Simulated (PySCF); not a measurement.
PySCF job for Al(Br)2(OMe) (CH3AlBr2O), SMILES C[O][Al]([Br])[Br], PBE/def2-TZVP. Geometry: PBE0-D3(BJ)/def2-SVP. The values are those of a single conformer.

```python
import numpy as np
from pyscf import gto, scf, dft, lo
from pyscf.data import radii
from pyscf.prop.polarizability import rks as pol

mol = gto.M(
    atom='''
    Al   -0.39168724    0.00337284    0.00000000
    Br    0.24501732   -2.13372747   -0.00000000
    Br    1.12814021    1.64993658   -0.00000000
    O    -2.03094010    0.35720285    0.00000000
    C    -2.88490001    1.45722084   -0.00000000
    H    -3.53575964    1.43471165   -0.89032647
    H    -3.53575964    1.43471165    0.89032646
    H    -2.34013952    2.41846340   -0.00000001
    ''',
    basis='def2-TZVP',
    charge=0,
    spin=0,
    symmetry=True,
    max_memory=1600,
    verbose=4,
)
mf = dft.RKS(mol, xc='pbe').density_fit(auxbasis='def2-universal-jkfit')
mf.grids.level = 3
mf.conv_tol = 1e-10
mf.max_cycle = 100
mf.kernel()
mf.analyze()

dm = mf.make_rdm1()
dma, dmb = (dm[0], dm[1]) if dm.ndim == 3 else (dm / 2, dm / 2)
S, Zs, sl = mol.intor('int1e_ovlp'), mol.atom_charges(), mol.aoslice_by_atom()[:, 2:]
def atom_sum(d, blocks=sl):
    return np.array([d[p0:p1].sum() for p0, p1 in blocks])
pop = {'Mulliken': (atom_sum(np.diag(dma @ S)), atom_sum(np.diag(dmb @ S)))}
for name, c in (('lowdin', lo.orth_ao(mol, 'lowdin', pre_orth_ao=None)), ('meta_lowdin', lo.orth_ao(mol, 'meta_lowdin'))):
    c = S @ c
    pop[name] = (atom_sum(np.diag(c.T @ dma @ c)), atom_sum(np.diag(c.T @ dmb @ c)))
orbo = mf.mo_coeff[:, mf.mo_occ > 0]
c = S @ lo.vec_lowdin(lo.iao.iao(mol, orbo), S)
ref = lo.iao.reference_mol(mol).aoslice_by_atom()[:, 2:]
pop['IAO'] = (atom_sum(np.diag(c.T @ dma @ c), ref), atom_sum(np.diag(c.T @ dmb @ c), ref))
for name, (a, b) in pop.items():
    print(name, 'charges', (Zs - a - b).round(4), 'spin', (a - b).round(4))
PS, RS = (dma + dmb) @ S, (dma - dmb) @ S
mayer = np.array([[(PS[a:b, c:d] * PS[c:d, a:b].T + RS[a:b, c:d] * RS[c:d, a:b].T).sum() for c, d in sl] for a, b in sl])
c = S @ lo.orth_ao(mol, 'lowdin', pre_orth_ao=None)
wa, wb = c.T @ dma @ c, c.T @ dmb @ c
wiberg = np.array([[2 * (wa[a:b, e:f]**2 + wb[a:b, e:f]**2).sum() for e, f in sl] for a, b in sl])
for i in range(mol.natm):
    for j in range(i):
        if max(mayer[i, j], wiberg[i, j]) > 0.1:
            print(f'bond order {mol.atom_symbol(j)}{j + 1}-{mol.atom_symbol(i)}{i + 1}: Mayer {mayer[i, j]:.3f}, Wiberg (Lowdin) {wiberg[i, j]:.3f}')
# multipoles about the centre of nuclear charge
Zn = np.array([gto.charge(mol.atom_pure_symbol(i)) for i in range(mol.natm)])
O = Zn @ mol.atom_coords() / Zn.sum()
R = mol.atom_coords() - O
with mol.with_common_orig(O):
    r, rr = mol.intor('int1e_r'), mol.intor('int1e_rr').reshape(3, 3, mol.nao, mol.nao)
dip = (Zs @ R - np.einsum('xij,ij->x', r, dma + dmb)) * 2.541746473
q2 = np.einsum('a,ax,ay->xy', Zs, R, R) - np.einsum('xyij,ij->xy', rr, dma + dmb)
quad = (1.5 * q2 - 0.5 * np.trace(q2) * np.eye(3)) * 1.3450342
print('dipole / D', dip.round(4), 'traceless quadrupole (Buckingham) / D A', quad.round(4))
# charges fitted to the electrostatic potential on shells of 1.4 to 2.0 van der Waals radii
rv = radii.VDW[Zn]
leb = dft.LebedevGrid.MakeAngularGrid(50)[:, :3]
pts = np.vstack([p for s in (1.4, 1.6, 1.8, 2.0) for i in range(mol.natm) for p in [mol.atom_coord(i) + s * rv[i] * leb]
                 for p in [p[(np.linalg.norm(p[:, None] - mol.atom_coords(), axis=2) >= s * rv - 1e-6).all(1)]]])
A = 1 / np.linalg.norm(pts[:, None] - mol.atom_coords(), axis=2)
V = A @ Zs - np.hstack([np.einsum('gij,ij->g', mol.intor('int1e_grids', grids=p), dma + dmb) for p in np.array_split(pts, 40)])
n = mol.natm
esp = np.linalg.solve(np.block([[A.T @ A, np.ones((n, 1))], [np.ones((1, n)), np.zeros((1, 1))]]), np.r_[A.T @ V, mol.charge])[:n]
print('ESP charges', esp.round(4))
p = pol.Polarizability(mf)
p.max_cycle_cphf = 60
try:
    alpha = p.polarizability()
except RuntimeError as err:
    print('polarisability failed:', err)
```

Output:

```
PySCF version 2.14.0

[INPUT] verbose = 4
[INPUT] num. atoms = 8
[INPUT] num. electrons = 100
[INPUT] charge = 0
[INPUT] spin (= nelec alpha-beta = 2S) = 0
[INPUT] symmetry True subgroup None
[INPUT] Mole.unit = angstrom
[INPUT] Symbol           X                Y                Z      unit          X                Y                Z       unit  Magmom
[INPUT]  1 Al    -0.391687240000   0.003372840000   0.000000000000 AA   -0.740181610087   0.006373743862   0.000000000000 Bohr   0.0
[INPUT]  2 Br     0.245017320000  -2.133727470000   0.000000000000 AA    0.463015630575  -4.032160542761   0.000000000000 Bohr   0.0
[INPUT]  3 Br     1.128140210000   1.649936580000   0.000000000000 AA    2.131876027009   3.117928259102   0.000000000000 Bohr   0.0
[INPUT]  4 O     -2.030940100000   0.357202850000   0.000000000000 AA   -3.837920564397   0.675015557414   0.000000000000 Bohr   0.0
[INPUT]  5 C     -2.884900010000   1.457220840000   0.000000000000 AA   -5.451670915655   2.753748290609   0.000000000000 Bohr   0.0
[INPUT]  6 H     -3.535759640000   1.434711650000  -0.890326470000 AA   -6.681617361891   2.711212086223  -1.682473189751 Bohr   0.0
[INPUT]  7 H     -3.535759640000   1.434711650000   0.890326460000 AA   -6.681617361891   2.711212086223   1.682473170854 Bohr   0.0
[INPUT]  8 H     -2.340139520000   2.418463400000  -0.000000010000 AA   -4.422222786071   4.570233468284  -0.000000018897 Bohr   0.0

nuclear repulsion = 631.253353460906
point group symmetry = Cs
symmetry origin: [-4.34637001e-09  5.85815091e-09 -3.77945226e-10]
symmetry axis x: [ 1.00000000e+00 -7.73875573e-10  3.66173004e-10]
symmetry axis y: [-7.73875573e-10 -1.00000000e+00  1.39219270e-10]
symmetry axis z: [ 3.66173004e-10 -1.39219469e-10 -1.00000000e+00]
num. orbitals of irrep A' = 142
num. orbitals of irrep A" = 71
number of shells = 79
number of NR pGTOs = 385
number of NR cGTOs = 213
basis = def2-TZVP
ecp = {}


[settings echo left out]
init E= -5503.2819780857
HOMO (A') = -0.304778569243233  LUMO (A') = -0.0935316310556331  gap/eV = 5.74832
cycle= 1 E= -5504.91221193102  delta_E= -1.63  |g|= 0.994  |ddm|= 2.58
HOMO (A') = -0.0920020832607804  LUMO (A') = -0.0478365480004044  gap/eV = 1.20181
cycle= 2 E= -5503.17797088242  delta_E= 1.73  |g|=  2.8  |ddm|= 2.59
HOMO (A') = -0.236865520169416  LUMO (A') = -0.0635372018103055  gap/eV = 4.71650
cycle= 3 E= -5505.03890406  delta_E= -1.86  |g|= 0.339  |ddm|=  2.4
HOMO (A") = -0.254495965846299  LUMO (A') = -0.068321834713835  gap/eV = 5.06606
cycle= 4 E= -5505.06223425206  delta_E= -0.0233  |g|= 0.138  |ddm|= 0.422
HOMO (A") = -0.259393883703806  LUMO (A') = -0.0752499077966675  gap/eV = 5.01081
cycle= 5 E= -5505.0650028491  delta_E= -0.00277  |g|= 0.0968  |ddm|= 0.206
HOMO (A") = -0.256843566785038  LUMO (A') = -0.071250534885877  gap/eV = 5.05024
cycle= 6 E= -5505.06730408588  delta_E= -0.0023  |g|= 0.0141  |ddm|= 0.0876
HOMO (A") = -0.258774201067155  LUMO (A') = -0.0717067904916959  gap/eV = 5.09036
cycle= 7 E= -5505.06734756568  delta_E= -4.35e-05  |g|= 0.00516  |ddm|= 0.0124
HOMO (A") = -0.258906908661618  LUMO (A') = -0.0714937152689927  gap/eV = 5.09977
cycle= 8 E= -5505.06735451183  delta_E= -6.95e-06  |g|= 0.00102  |ddm|= 0.0047
HOMO (A") = -0.258974094711181  LUMO (A') = -0.0715107078856434  gap/eV = 5.10114
cycle= 9 E= -5505.06735470797  delta_E= -1.96e-07  |g|= 0.00037  |ddm|= 0.000975
HOMO (A") = -0.258986588121878  LUMO (A') = -0.0715189860259997  gap/eV = 5.10125
cycle= 10 E= -5505.06735473519  delta_E= -2.72e-08  |g|= 9.66e-05  |ddm|= 0.000355
HOMO (A") = -0.258984407413095  LUMO (A') = -0.0715131313999535  gap/eV = 5.10135
cycle= 11 E= -5505.06735473743  delta_E= -2.23e-09  |g|= 1.2e-05  |ddm|= 9.26e-05
HOMO (A") = -0.258984418168067  LUMO (A') = -0.0715131588312374  gap/eV = 5.10135
cycle= 12 E= -5505.06735473744  delta_E= -1.09e-11  |g|= 2.89e-06  |ddm|= 6.98e-06
HOMO (A") = -0.258984197749497  LUMO (A') = -0.0715132810764416  gap/eV = 5.10134
Extra cycle  E= -5505.06735473745  delta_E= -1.64e-11  |g|= 4.26e-06  |ddm|= 4.62e-06
converged SCF energy = -5505.06735473745
**** SCF Summaries ****
Total Energy =                       -5505.067354737453570
Nuclear Repulsion Energy =             631.253353460906169
One-electron Energy =                -8917.988252611623466
Two-electron Energy =                 2781.667544413262931
Two-electron Coulomb Energy =         2997.143912362583251
DFT Exchange-Correlation Energy =     -215.476367949320434
HOMO-LUMO gap [eV] =                     5.101343481113755
Wave-function symmetry = A'
occupancy for each irrep:     A'   A"
                              37   13
**** MO energy ****
MO #1 (A' #1), energy= -481.014033097521 occ= 2
MO #2 (A' #2), energy= -481.013424575062 occ= 2
MO #3 (A' #3), energy= -61.8195055794105 occ= 2
MO #4 (A' #4), energy= -61.8189091369388 occ= 2
MO #5 (A' #5), energy= -55.73231314981 occ= 2
MO #6 (A' #6), energy= -55.731645689622 occ= 2
MO #7 (A" #1), energy= -55.7306366502452 occ= 2
[...]
pop of  0 Al 4dxy         0.00393
pop of  0 Al 4dyz         0.00036
pop of  0 Al 4dz^2        0.00031
pop of  0 Al 4dxz         0.00072
pop of  0 Al 4dx2-y2      0.00242
pop of  0 Al 4f-3         0.00197
pop of  0 Al 4f-2         0.00034
pop of  0 Al 4f-1         0.00083
pop of  0 Al 4f+0         0.00145
pop of  0 Al 4f+1         0.00072
pop of  0 Al 4f+2         0.00019
pop of  0 Al 4f+3         0.00166
pop of  1 Br 1s           1.99997
pop of  1 Br 2s           1.99923
pop of  1 Br 3s           1.99884
pop of  1 Br 4s           1.88207
pop of  1 Br 5s           0.00139
pop of  1 Br 6s           0.00186
pop of  1 Br 2px          1.99998
pop of  1 Br 2py          1.99998
pop of  1 Br 2pz          1.99998
pop of  1 Br 3px          1.99974
pop of  1 Br 3py          1.99967
pop of  1 Br 3pz          1.99973
pop of  1 Br 4px          1.88049
pop of  1 Br 4py          1.59533
pop of  1 Br 4pz          1.87097
pop of  1 Br 5px          0.00099
pop of  1 Br 5py          0.00137
pop of  1 Br 5pz          0.00092
pop of  1 Br 6px          0.00034
pop of  1 Br 6py          0.00071
pop of  1 Br 6pz          0.00023
pop of  1 Br 3dxy         1.99986
pop of  1 Br 3dyz         1.99987
pop of  1 Br 3dz^2        1.99988
pop of  1 Br 3dxz         1.99989
pop of  1 Br 3dx2-y2      1.99986
pop of  1 Br 4dxy         0.00447
pop of  1 Br 4dyz         0.00334
pop of  1 Br 4dz^2        0.00212
pop of  1 Br 4dxz         0.00047
pop of  1 Br 4dx2-y2      0.00604
pop of  1 Br 5dxy         0.00051
pop of  1 Br 5dyz         0.00050
pop of  1 Br 5dz^2        0.00018
pop of  1 Br 5dxz         0.00011
pop of  1 Br 5dx2-y2      0.00055
pop of  1 Br 6dxy         0.00002
pop of  1 Br 6dyz         0.00001
pop of  1 Br 6dz^2        0.00003
pop of  1 Br 6dxz         0.00001
pop of  1 Br 6dx2-y2      0.00002
pop of  1 Br 4f-3         0.00054
pop of  1 Br 4f-2         0.00009
pop of  1 Br 4f-1         0.00033
pop of  1 Br 4f+0         0.00014
pop of  1 Br 4f+1         0.00004
pop of  1 Br 4f+2         0.00022
pop of  1 Br 4f+3         0.00066
pop of  2 Br 1s           1.99997
pop of  2 Br 2s           1.99923
pop of  2 Br 3s           1.99886
pop of  2 Br 4s           1.88600
pop of  2 Br 5s           0.00169
pop of  2 Br 6s           0.00186
pop of  2 Br 2px          1.99998
pop of  2 Br 2py          1.99998
pop of  2 Br 2pz          1.99998
pop of  2 Br 3px          1.99971
pop of  2 Br 3py          1.99970
pop of  2 Br 3pz          1.99973
pop of  2 Br 4px          1.76137
pop of  2 Br 4py          1.72806
pop of  2 Br 4pz          1.87238
pop of  2 Br 5px          0.00091
pop of  2 Br 5py          0.00134
pop of  2 Br 5pz          0.00098
pop of  2 Br 6px          0.00052
pop of  2 Br 6py          0.00061
pop of  2 Br 6pz          0.00022
pop of  2 Br 3dxy         1.99986
pop of  2 Br 3dyz         1.99988
pop of  2 Br 3dz^2        1.99988
pop of  2 Br 3dxz         1.99988
pop of  2 Br 3dx2-y2      1.99986
pop of  2 Br 4dxy         0.00705
pop of  2 Br 4dyz         0.00192
pop of  2 Br 4dz^2        0.00209
pop of  2 Br 4dxz         0.00176
pop of  2 Br 4dx2-y2      0.00305
pop of  2 Br 5dxy         0.00057
pop of  2 Br 5dyz         0.00034
pop of  2 Br 5dz^2        0.00018
pop of  2 Br 5dxz         0.00027
pop of  2 Br 5dx2-y2      0.00047
pop of  2 Br 6dxy         0.00005
pop of  2 Br 6dyz         0.00001
pop of  2 Br 6dz^2        0.00003
pop of  2 Br 6dxz         0.00001
pop of  2 Br 6dx2-y2      0.00002
pop of  2 Br 4f-3         0.00048
pop of  2 Br 4f-2         0.00027
pop of  2 Br 4f-1         0.00020
pop of  2 Br 4f+0         0.00014
pop of  2 Br 4f+1         0.00017
pop of  2 Br 4f+2         0.00002
pop of  2 Br 4f+3         0.00063
pop of  3 O 1s            1.99993
pop of  3 O 2s            1.58674
pop of  3 O 3s            0.00259
pop of  3 O 4s            0.00060
pop of  3 O 5s            0.00009
pop of  3 O 2px           1.59279
pop of  3 O 2py           1.58901
pop of  3 O 2pz           1.78981
pop of  3 O 3px           0.00346
pop of  3 O 3py           0.00357
pop of  3 O 3pz           0.00489
pop of  3 O 4px           0.00113
pop of  3 O 4py           0.00019
pop of  3 O 4pz           0.00031
pop of  3 O 3dxy          0.00177
pop of  3 O 3dyz          0.00048
pop of  3 O 3dz^2         0.00128
pop of  3 O 3dxz          0.00096
pop of  3 O 3dx2-y2       0.00205
pop of  3 O 4dxy          0.00013
pop of  3 O 4dyz          0.00003
pop of  3 O 4dz^2         0.00018
pop of  3 O 4dxz          0.00023
pop of  3 O 4dx2-y2       0.00032
pop of  3 O 4f-3          0.00027
pop of  3 O 4f-2          0.00012
pop of  3 O 4f-1          0.00011
pop of  3 O 4f+0          0.00014
pop of  3 O 4f+1          0.00017
pop of  3 O 4f+2          0.00003
pop of  3 O 4f+3          0.00036
pop of  4 C 1s            1.99985
pop of  4 C 2s            1.01211
pop of  4 C 3s            0.00299
pop of  4 C 4s            0.00129
pop of  4 C 5s            0.00011
pop of  4 C 2px           1.00739
pop of  4 C 2py           0.92141
pop of  4 C 2pz           1.14946
pop of  4 C 3px           0.00321
pop of  4 C 3py           0.00574
pop of  4 C 3pz           0.00273
pop of  4 C 4px           0.00067
pop of  4 C 4py           0.00054
pop of  4 C 4pz           0.00020
pop of  4 C 3dxy          0.00197
pop of  4 C 3dyz          0.00155
pop of  4 C 3dz^2         0.00136
pop of  4 C 3dxz          0.00199
pop of  4 C 3dx2-y2       0.00263
pop of  4 C 4dxy          0.00009
pop of  4 C 4dyz          0.00002
pop of  4 C 4dz^2         0.00016
pop of  4 C 4dxz          0.00011
pop of  4 C 4dx2-y2       0.00013
pop of  4 C 4f-3          0.00007
pop of  4 C 4f-2          0.00002
pop of  4 C 4f-1          0.00007
pop of  4 C 4f+0          0.00001
pop of  4 C 4f+1          0.00122
pop of  4 C 4f+2          0.00007
pop of  4 C 4f+3          0.00067
pop of  5 H 1s            0.87563
pop of  5 H 2s            0.00435
pop of  5 H 3s            0.00269
pop of  5 H 2px           0.00030
pop of  5 H 2py           0.00015
pop of  5 H 2pz           0.00051
pop of  6 H 1s            0.87563
pop of  6 H 2s            0.00435
pop of  6 H 3s            0.00269
pop of  6 H 2px           0.00030
pop of  6 H 2py           0.00015
pop of  6 H 2pz           0.00051
pop of  7 H 1s            0.88895
pop of  7 H 2s            0.00435
pop of  7 H 3s            0.00264
pop of  7 H 2px           0.00037
pop of  7 H 2py           0.00060
pop of  7 H 2pz           0.00010
 [note: PySCF takes these on meta-Lowdin orbitals]
 ** Mulliken atomic charges  **
charge of    0Al =      0.89360
charge of    1Br =     -0.25356
charge of    2Br =     -0.27217
charge of    3O =     -0.58374
charge of    4C =     -0.11985
charge of    5H =      0.11637
charge of    6H =      0.11637
charge of    7H =      0.10298
Dipole moment(X, Y, Z, Debye): -1.15715,  0.96645, -0.00000
Mulliken charges [ 0.4767 -0.1803 -0.2033 -0.24   -0.2124  0.1212  0.1212  0.1169] spin [0. 0. 0. 0. 0. 0. 0. 0.]
lowdin charges [-0.7099  0.3307  0.3115  0.1113 -0.3705  0.1098  0.1098  0.1072] spin [0. 0. 0. 0. 0. 0. 0. 0.]
meta_lowdin charges [ 0.8936 -0.2536 -0.2722 -0.5837 -0.1199  0.1164  0.1164  0.103 ] spin [0. 0. 0. 0. 0. 0. 0. 0.]
IAO charges [ 0.9325 -0.2543 -0.2714 -0.624  -0.2014  0.1447  0.1447  0.1291] spin [0. 0. 0. 0. 0. 0. 0. 0.]
bond order Al1-Br2: Mayer 1.241, Wiberg (Lowdin) 2.037
bond order Al1-Br3: Mayer 1.206, Wiberg (Lowdin) 2.010
bond order Al1-O4: Mayer 1.324, Wiberg (Lowdin) 1.623
bond order Al1-C5: Mayer 0.055, Wiberg (Lowdin) 0.206
bond order O4-C5: Mayer 0.968, Wiberg (Lowdin) 1.551
bond order C5-H6: Mayer 0.963, Wiberg (Lowdin) 0.937
bond order C5-H7: Mayer 0.963, Wiberg (Lowdin) 0.937
bond order C5-H8: Mayer 0.957, Wiberg (Lowdin) 0.931
dipole / D [-1.1571  0.9664 -0.    ] traceless quadrupole (Buckingham) / D A [[ 0.3966 -5.0673  0.    ]
 [-5.0673 -2.6292 -0.    ]
 [ 0.     -0.      2.2326]]
ESP charges [ 0.5983 -0.194  -0.1952 -0.3603 -0.0186  0.0655  0.0655  0.0387]
Isotropic polarizability 80.9358513825
Polarizability anisotropy 30.2906799765
```

The calculation finished and met its thresholds.
